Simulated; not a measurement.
Reactions of CH7FSi2, SMILES `F[SiH2]C[SiH3]`.

Calculated with an electronic-structure code (gas phase, PBE0-D4/def2-TZVP geometries, no zero-point term in ΔE). CCSD(T)/CBS is the MP2 limit (def2-TZVPP, def2-QZVPP) plus CCSD(T) − MP2 in def2-TZVPP, frozen cores. This one scheme is used for every species. DFT in def2-TZVPP. B3LYP here is the variant with VWN-RPA as its local correlation; programs differ in this. def2 core potentials past Kr. For Ga, Sn outer-core shells are correlated without core-valence functions, which leaves a few kJ/mol of doubt a bond. Scalar relativity is left out up to krypton. Each species was taken in one conformer, which may not be the lowest.

```
                                                                 reaction  CCSD(T)/CBS(def2) (kcal/mol)
                       `F[SiH2]C[SiH3]` + CH₃OH → `CO[SiH2]C[SiH3]` + H–F                           9.3
   `F[SiH2]C[SiH3]` + `F[CH2][SnH3]` → `F[SiH2][CH](F)[SnH3]` + `C[SiH3]`                             ?
`F[SiH2]C[SiH3]` + `C#[C][GaH][Cl]` → `C#C[SiH2]C[SiH3]` + `[F][GaH][Cl]`                          11.9
  `F[SiH2]C[SiH3]` + `O[SiH2][SiH3]` → `F[SiH2]O[SiH2][SiH3]` + `C[SiH3]`                         -29.1
```

Fill in the missing values. (Best estimate.)

Computed: `F[SiH2]C[SiH3]` + `F[CH2][SnH3]` → `F[SiH2][CH](F)[SnH3]` + `C[SiH3]`: +4.0 kcal/mol.

Largest T1 diagnostic: 0.013, for `[F][GaH][Cl]`.

Wall-clock times of runs on species here (2 to 15 atoms): PBE0-D4/def2-TZVPP single point (12 runs), 0.15 to 5.5 s each on 2 to 4 threads, plus one NVIDIA H100 GPU for one of the runs; CCSD(T)/def2-QZVPP single point (2 runs), 0.75 to 87 s each on 2 threads. They ran on various AMD EPYC, Arm Neoverse and Intel Xeon processors (where recorded). Some hosts and some GPUs were shared, and the program was a development build.
